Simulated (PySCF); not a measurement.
Al(Cl)(Me)(SiH3) (CH₆AlClSi), SMILES [CH3][Al]([SiH3])[Cl].

Coordinates come from a PBE0-D3(BJ)/def2-SVP optimisation. The structure was generated by enumeration; whether it is a known compound was not checked.

Two levels are set side by side: TDA-PBE/def2-SVPD (PySCF) and TDA-B3LYP/def2-SVPD (PySCF). Vertical, same geometry. The lowest singlet is HOMO→LUMO 97 % with PBE and HOMO→LUMO 98 % with the other functional; states are paired by order. Differences are taken from unrounded values.

```tsv
quantity	TDA-B3LYP
lowest singlet excitation (eV)	4.62
lowest triplet excitation (TDA) (eV)	4.02
first bright state (f over 0.05) (eV)	6.04
its oscillator strength	0.22
```

Task: What does TDA-PBE give, and how far is it from TDA-B3LYP? (An estimate is asked for; the answer gives what the named calculation found.)

Result: 
```tsv
quantity	TDA-PBE	TDA-PBE minus TDA-B3LYP
lowest singlet excitation (eV)	4.33	-0.29
lowest triplet excitation (TDA) (eV)	3.76	-0.26
first bright state (f over 0.05) (eV)	5.68	-0.36
its oscillator strength	0.17	-0.05
```

A lower first singlet is the usual sign of a functional without exact exchange. Differences between two approximate levels are no errors against the true value.

Rough cost on one machine, each run with all the roots and properties that it gave: TDA-B3LYP against TDA-PBE about 2 times.
